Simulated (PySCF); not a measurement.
Cartesian coordinates in Å; atom numbers follow the order of the lines, from 1:
```xyz
35

Zn    0.956    0.001    0.667
C     0.233   -0.087    2.516
H     0.462   -1.047    3.013
H    -0.863    0.041    2.555
H     0.664    0.695    3.166
C     2.456    0.086   -0.634
H     3.197   -0.715   -0.459
H     3.021    1.033   -0.571
H     2.122   -0.021   -1.681
O    -0.605    1.440   -0.206
C    -0.547    1.624   -1.612
C     0.435    2.781   -1.843
C     0.553    3.444   -0.455
C    -0.519    2.733    0.365
H    -1.559    1.879   -1.980
H    -0.240    0.667   -2.054
H     1.411    2.405   -2.179
H     0.060    3.474   -2.609
H     1.545    3.248   -0.023
H     0.406    4.533   -0.478
H    -0.284    2.616    1.432
H    -1.498    3.240    0.274
O    -0.379   -1.457   -0.498
C    -1.695   -1.625    0.005
C    -1.607   -2.764    1.028
C    -0.275   -3.463    0.687
C     0.180   -2.755   -0.588
H    -2.367   -1.890   -0.833
H    -2.011   -0.659    0.419
H    -1.586   -2.367    2.052
H    -2.470   -3.440    0.947
H     0.459   -3.302    1.489
H    -0.381   -4.547    0.540
H     1.268   -2.647   -0.693
H    -0.212   -3.261   -1.492
```

Geometry: PBE0-D3(BJ)/def2-SVP; GIAO shifts from PySCF, gas phase, non-relativistic, averaged over equivalent atoms.

At B3LYP/pcSseg-1 (pcSseg-2 on Zn) (387 basis functions):
| atoms | δ (ppm) |
| --- | --- |
| C11/C14/C24/C27 | 70.2 |
| C12/C13/C25/C26 | 26.7 |
| C2/C6 | -15.9 |
| H15/H16/H21/H22/H28/H29/H34/H35 | 3.74 |
| H17/H18/H19/H20/H30/H31/H32/H33 | 1.70 |
| H3/H4/H5/H7/H8/H9 | -1.01 |
| O10/O23 | 86.9 |

Chemical shifts δ = σref − σ; ¹³C (179.24 ppm), ¹H (31.38 ppm) vs TMS; ¹⁷O (334.04 ppm) against H2O, all at this level.

Estimate the result of repeating the calculation with PBE/pcSseg-1 (pcSseg-2 on Zn).

## Answers


```json
{"atoms": "C11/C14/C24/C27", "δ at PBE/pcSseg-1 (pcSseg-2 on Zn)": "71.6", "change": "+1.4"}
{"atoms": "C12/C13/C25/C26", "δ at PBE/pcSseg-1 (pcSseg-2 on Zn)": "27.3", "change": "+0.6"}
{"atoms": "C2/C6", "δ at PBE/pcSseg-1 (pcSseg-2 on Zn)": "-15.2", "change": "+0.7"}
{"atoms": "H15/H16/H21/H22/H28/H29/H34/H35", "δ at PBE/pcSseg-1 (pcSseg-2 on Zn)": "3.85", "change": "+0.11"}
{"atoms": "H17/H18/H19/H20/H30/H31/H32/H33", "δ at PBE/pcSseg-1 (pcSseg-2 on Zn)": "1.74", "change": "+0.04"}
{"atoms": "H3/H4/H5/H7/H8/H9", "δ at PBE/pcSseg-1 (pcSseg-2 on Zn)": "-0.93", "change": "+0.08"}
{"atoms": "O10/O23", "δ at PBE/pcSseg-1 (pcSseg-2 on Zn)": "99.3", "change": "+12.4"}
```

Shifts are taken against calculated references (same method and geometry level): ¹³C (180.03 ppm), ¹H (31.20 ppm) vs TMS; ¹⁷O (334.63 ppm) vs H2O.

The largest change is at O10/O23 (oxygen bonded to 2 C, Zn). Cost: 387 basis functions. The order of the carbon signals is the same at both levels.

Experimental scales use liquid or dissolved standards, which lie at an offset from isolated H2O (liquid H2O: subtract about 36 ppm).

Wall time of the runs with 35 atoms in the input: B3LYP/pcSseg-1 Zn:pcSseg-2 NMR shielding, 59 s; PBE/pcSseg-1 Zn:pcSseg-2 NMR shielding, 71 s. They ran on 2 threads of AMD EPYC 9R45. The times give a sense of scale, and aren't a controlled comparison. The hosts were shared with other jobs, which can slow a run.
